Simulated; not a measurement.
Mulliken charges of CH3BrF2Hf, SMILES `[CH3][Hf]([F])([F])[Br]` from B3LYP/def2-TZVPP (PBE0-D4/def2-TZVP geometry).

| atom | x (Å) | y (Å) | z (Å) | charge (e) |
| --- | --- | --- | --- | --- |
| C1 | -0.973 | -0.246 | 0.593 | -0.458 |
| Hf2 | 0.878 | 0.098 | -0.527 | 1.037 |
| F3 | 2.250 | -0.673 | 0.526 | -0.325 |
| F4 | 0.656 | -0.836 | -2.159 | -0.325 |
| Br5 | 1.111 | 2.576 | -0.817 | -0.262 |
| H6 | -0.936 | 0.244 | 1.572 | 0.112 |
| H7 | -1.146 | -1.315 | 0.760 | 0.110 |
| H8 | -1.838 | 0.152 | 0.052 | 0.112 |

**Question.** By hand: the dipole of these point charges (1 e Å = 4.8032 D).

**Answer.** Σ q r = (-0.316, -0.070, 0.192) e Å, of length 0.376 e Å = 1.81 D.

**Question.** How does the dipole of the full density compare? (An estimate is asked.)

**Answer.** Computed: (-0.192, -0.059, 0.118) e Å, 1.12 D; the point charges give 1.62 times that, at 4° from its direction.

Point charges leave out the atoms' own dipoles, such as those of lone pairs, and Mulliken's split depends on the basis, so the two needn't agree.

B3LYP here is the variant with VWN-RPA as its local correlation; programs differ in this.

Wall-clock times of runs on this molecule (8 atoms): PBE0-D4/def2-TZVPP single point, 3.2 s; PBE0-D4/def2-TZVP relaxation, 43 s; PBE0-D4/def2-TZVP vibrational analysis, 2 min. They ran on 4 threads of AMD EPYC 7B13. The hosts were shared, so the times are rough. The program was a development build.
